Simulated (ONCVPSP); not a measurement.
## LDA (Perdew-Zunger) ONCV dataset for Dy, scalar-relativistic all-electron reference.

ONCVPSP 4.0.1 input, shortened (lines: element, Z, core and valence counts, functional; n l f; lmax; l rc ep ncon nbas qcut; lloc lpopt rc5 dvloc0; l nproj debl; icmod fcfact rcfact), LDA (Perdew-Zunger), scalar-relativistic:

```
  Dy 66.00    9    5        3      upf
    1    0    2.00
    2    0    2.00
    2    1    6.00
    3    0    2.00
    3    1    6.00
    3    2   10.00
    4    0    2.00
    4    1    6.00
    4    2   10.00
    4    3   10.00
    5    0    2.00
    5    1    6.00
    6    0    1.00
    6    1    1.00
    3
    0    2.40    0.00    4    9    4.40
    1    2.30    0.00    5   10    5.40
    2    2.10    0.38    5    8    4.60
    3    0.85    0.00    4    8   20.00
    4    3    0.85   -1.00
    0    3    3.60
    1    2    1.90
    2    1    3.00
    3    1    2.20
    3    5.25    1.75
```

(1) Does this generation succeed?

Results:

(1) No. ONCVPSP 4.0.1 stopped with "sratom123: lschfb convergence ERROR n,l,iter= 4 3 4": the all-electron bound-state solver failed for one shell.

Time and hardware: the ONCVPSP run behind this lasted 0.04 s of wall time on one thread (processor not recorded).
